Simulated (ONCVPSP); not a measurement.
## Building the ONCV potential for No (Z = 102) (Wu-Cohen, scalar-relativistic).

No (Z = 102), optimised norm-conserving Vanderbilt (ONCV), made with ONCVPSP 4.0.1 (Wu-Cohen, scalar-relativistic). Core [Xe] 4f14, reference 5d10 5f14 6s2 6p6 7s1 (charge +1). Waves: 6s+7s: rc 1.90 bohr, ncon 4, nbas 8, qcut 5.5 1/bohr, 3 projectors, debl 3.1 Ha; 6p: rc 1.55 bohr, ncon 4, nbas 7, qcut 5 1/bohr, 1 projector; 5d: rc 1.20 bohr, ncon 4, nbas 9, qcut 10.3 1/bohr, 2 projectors, debl 0.8 Ha; 5f: rc 1.15 bohr, ncon 3, nbas 8, qcut 13.6 1/bohr, 2 projectors, debl 3.2 Ha. Local part: polynomial inside 0.90 bohr (lpopt 5, dvloc0 3 Ha). Core correction: none.

In the d channel the program set the typed energies aside and used -5.642, 0.250 Ha.

Calculated quality:

| Quantity | Value |
| --- | --- |
| Cutoffs needed | 75 Ha and 191 Ha (the cutoffs (Ha) at which the residual kinetic energy of the hardest occupied pseudo-wave falls to 1 and 0.1 mHa per electron) |
| Ghost test | ghosts flagged at negative energy: s at -222.3 eV, p at -217.4 eV; no localised positive-energy state flagged; a true bound ghost makes a file unfit for plane-wave use |
| Largest excitation error | -272 meV (all-electron minus pseudo) for 5d9 5f14 6s2 6p6 7s2, out of 4 test configurations |

Generation and tests took about 6.7 s on one core of a shared server CPU.
